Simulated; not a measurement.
Results of a calculation; reference values are marked as such.
Polarisability of neutral radon, [Rn], at imaginary frequency. Code: a radial shooting solver on a logarithmic mesh with Libxc functionals. Model: scalar-relativistic Kohn-Sham, LB94 model potential, spin-unpolarised, spherical densities, finite nucleus; Fermi nuclear charge, rms radius 5.6915 fm. Response by self-consistent Sternheimer equations with the Hartree and adiabatic LDA kernel, the relativistic mass of each level held fixed and spin-orbit coupling left out.

w (hartree),alpha1(iw) (bohr^3),alpha2(iw) (bohr^5)
0.00266,32.80,260.7
0.0143,32.76,260.5
0.0360,32.56,259.3
0.0697,31.95,255.6
0.118,30.50,246.6
0.186,27.78,228.9
0.280,23.60,199.8
0.413,18.36,159.9
0.605,12.98,115.0
0.892,8.361,73.47
1.35,4.957,41.24
2.12,2.710,20.04
3.59,1.300,8.134
6.94,0.4780,2.497
17.5,0.1098,0.4365

Static values: alpha1 = 32.80 bohr^3 (4.860 angstrom^3; uncoupled 55.84), alpha2 = 260.7 bohr^5, alpha3 = 4476 bohr^7. C6 = 396.7, C8 = 16470, triple-dipole C9 = 9223 atomic units. One-pole (London) frequency 4 C6 / (3 alpha1^2) = 0.492 hartree, against 0.452 for minus the highest occupied eigenvalue. Recommended static value: 35 bohr^3 (Schwerdtfeger and Nagle, 2023 table).

Cost: the calculation behind this took 0.92 s on one thread (processor not recorded).
